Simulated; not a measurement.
Basis sets compared for GeH3(NHEt) (C₂H₉GeN). Charge 0, multiplicity 1. Geometry r2SCAN-D4/def2-SVP. The program on 4 threads of Intel Xeon 6975P-C on a shared host; times are rough, and most runs start from earlier orbitals.

```xyz
13

Ge   -0.351    0.972    1.911
H    -1.170    0.354    3.051
H     1.124    1.139    2.309
H    -0.926    2.369    1.562
N    -0.396   -0.228    0.517
C     0.270    0.099   -0.736
C     0.412   -1.131   -1.621
H    -1.324   -0.621    0.356
H    -0.241    0.905   -1.310
H     1.274    0.493   -0.495
H     0.961   -1.926   -1.092
H     0.945   -0.891   -2.555
H    -0.578   -1.533   -1.898
```

The 6-31G sets use Cartesian d functions. B3LYP takes the VWN-RPA correlation.

Binding counts from free atoms (Ge triplet, H doublet, N quartet, C triplet) in the same basis, without a counterpoise term.

| level | functions | energy (Eh) | HOMO (eV) | LUMO (eV) | binding per atom (eV) | wall time |
| --- | --- | --- | --- | --- | --- | --- |
| PBE-D4/def2-SVP | 119 | -2212.5119 | -5.08 | 0.10 | 3.59 | 0.6 s |
| PBE-D4/def2-TZVP | 195 | -2212.9271 | -5.27 | -0.24 | 3.57 | 0.85 s |
| r2SCAN-D4/def2-TZVP | 195 | -2213.3332 | -5.54 | 0.20 | 3.52 | 1.4 s |
| B3LYP-D4/6-31G | 74 | -2213.0423 | -5.96 | 0.57 | 3.46 | 0.65 s |
| B3LYP-D4/def2-TZVP | 195 | -2213.4959 | -6.41 | 0.31 | 3.53 | 1.2 s |
| PBE0-D4/def2-SVP | 119 | -2212.5938 | -6.50 | 0.96 | 3.55 | 0.7 s |
| PBE0-D4/def2-TZVP (with forces) | 195 | -2213.0039 | -6.63 | 0.58 | 3.53 | 1.9 s |

(1) Estimate the rows for PBE-D4/def2-TZVPD, r2SCAN-D4/def2-TZVPD, PBE0-D4/def2-TZVPD.

## Answers

(1) 
```csv
level,functions,energy (Eh),HOMO (eV),LUMO (eV),binding per atom (eV),wall time
PBE-D4/def2-TZVPD,246,-2212.9289,-5.32,-0.57,3.57,1.4 s
r2SCAN-D4/def2-TZVPD,246,-2213.3346,-5.56,-0.03,3.53,2.4 s
PBE0-D4/def2-TZVPD,246,-2213.0054,-6.66,0.14,3.53,1.9 s
```
